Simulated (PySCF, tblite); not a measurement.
Isomers of C6H4FNO, one GFN2-xTB conformer each. Single-point energies are computed at PBE0/pcSseg-1 (PySCF, gas phase, no added dispersion term), electronic only.

| SMILES | GFN2-xTB relative energy (kcal/mol) |
| --- | --- |
| N#CC1(F)C=COC=C1 | 0.0 |
| C#C/C=N/C(F)=C/C=O | 33.4 |
| C/C(=C\C#N)C(F)=C=O | 14.8 |

Conformers: `[CH:1]#[C:2]/[CH:3]=[N:4]/[C:5]([F:6])=[CH:7]/[CH:8]=[O:9]` with C3–N4–C5–F6 0°, C5–C7–C8–O9 180°; `[CH3:1]/[C:2](=[CH:3]\[C:4]#[N:5])[C:6]([F:7])=[C:8]=[O:9]` with C1–C2–C6–F7 180°.

**Question.** What does PBE0/pcSseg-1 give for the same structures?

**Answer.** 
```tsv
SMILES	PBE0/pcSseg-1 E (Eh)	PBE0/pcSseg-1 (kcal/mol)	GFN2-xTB (kcal/mol)	point group
N#CC1(F)C=COC=C1	-460.23411	0.0	0.0	Cs
C/C(=C\C#N)C(F)=C=O	-460.21818	10.0	14.8	Cs
C#C/C=N/C(F)=C/C=O	-460.17970	34.1	33.4	Cs
```

Both levels put the same isomer lowest; measured from each level's own lowest isomer, the values differ by up to 4.8 kcal/mol (C/C(=C\C#N)C(F)=C=O: 14.8 against 10.0). As drawn, the lowest has a C≡N group, which the highest lacks; the highest has a C=O bond, a C≡C bond and a C=N bond, which the lowest lacks.

**Question.** Which frontier levels, dipoles and rotational constants go with these structures?

**Answer.** 
```
             SMILES  HOMO (eV, PBE0/pcSseg-1)  LUMO (eV)  dipole (D)       A, B, C (MHz)
   N#CC1(F)C=COC=C1                     -7.81      -1.03        3.97    2938, 1302, 1300
C/C(=C\C#N)C(F)=C=O                     -7.09      -2.92        3.87  3727, 905.3, 731.6
 C#C/C=N/C(F)=C/C=O                     -7.56      -3.29        5.09  6692, 628.9, 574.9
```

**Question.** What happens when harmonic zero-point energies from GFN2-xTB frequencies are added?

**Answer.** 
```
             SMILES  ZPE (kcal/mol)  electronic (kcal/mol)  with ZPE (kcal/mol)
   N#CC1(F)C=COC=C1            53.7                    0.0                  0.0
C/C(=C\C#N)C(F)=C=O            52.4                   10.0                  8.7
 C#C/C=N/C(F)=C/C=O            50.6                   34.1                 31.0
```

The zero-point energies span 3.1 kcal/mol. The order is unchanged.

Wall-clock times with 13 atoms in the input, where recorded: PBE0/pcSseg-1 NMR shielding in PySCF (3 runs), 23 to 49 s each. They ran on one thread of Arm Neoverse V1 or Arm Neoverse V2 (where recorded). Some hosts were shared, so the times are rough.
